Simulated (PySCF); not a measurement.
Results of a calculation; reference values are marked as such.
**CH8ClGeSi2**

The system: CH8ClGeSi2, a small molecule (built as: Si site whose three back bonds go to CH2SiH3, GeH3, Cl); neutral, doublet. The structure, one conformer, was relaxed in the gas phase by PBE0-D3(BJ)/def2-SVP. No frequency run checks that it is a minimum.

SMILES: [SiH3]C[Si](Cl)[GeH3]

Coordinates in Å:
```
Si1    -1.148   -0.808    0.587
C2     -0.972    1.056    0.402
Si3     0.811    1.685    0.378
Ge4    -0.002   -2.051   -1.104
Cl5    -0.333   -1.357    2.433
H6     -1.518    1.551    1.223
H7     -1.465    1.347   -0.543
H8      1.545    1.048   -0.759
H9      1.502    1.341    1.654
H10     0.838    3.169    0.190
H11    -0.456   -3.520   -1.047
H12    -0.357   -1.472   -2.488
H13     1.526   -1.995   -0.910
```

EPR values by unrestricted B3LYP, IGLO-III on C Cl Si, def2-TZVP-core on Ge, pcH-1 on H (-core: s and p functions uncontracted, three tight s functions added).

(1) Predict g and the largest hyperfine couplings. Where does the spin sit?

(2) How do the isotropic couplings move with BHandHLYP?

Results:

(1) g = 2.0020, 2.0061, 2.0097. The spin sits on Si1 (78 %, bonded to 1 C + 1 Cl + 1 Ge) by Mulliken populations.
```json
{"atom": "Si1", "isotope": "29Si", "isotropic (MHz)": "-570.7", "dipolar, principal values (MHz)": "-144.9, 71.9, 73.0"}
{"atom": "H13", "isotope": "1H", "isotropic (MHz)": "67.5", "dipolar, principal values (MHz)": "-1.9, -0.3, 2.2"}
{"atom": "Si3", "isotope": "29Si", "isotropic (MHz)": "-41.5", "dipolar, principal values (MHz)": "-8.6, 3.9, 4.8"}
{"atom": "Ge4", "isotope": "73Ge", "isotropic (MHz)": "-39.4", "dipolar, principal values (MHz)": "-8.3, 3.6, 4.7"}
{"atom": "Cl5", "isotope": "35Cl", "isotropic (MHz)": "13.9", "dipolar, principal values (MHz)": "-17.2, -15.9, 33.1"}
{"atom": "C2", "isotope": "13C", "isotropic (MHz)": "18.5", "dipolar, principal values (MHz)": "-5.6, -5.1, 10.8"}
```

(2) Si1 -570.7 to -608.5 MHz, H13 67.5 to 66.0 MHz, Si3 -41.5 to -39.9 MHz, Ge4 -39.4 to -39.1 MHz.

Hyperfine couplings lack scalar relativity, which matters from Cu on.

Cost: of two timed runs behind this (inputs of 13 atoms), the shorter needed 3.9 min of wall time and the longer 4.4 min, on one thread of Arm Neoverse V2. The hosts were shared with other jobs, which can slow a run.
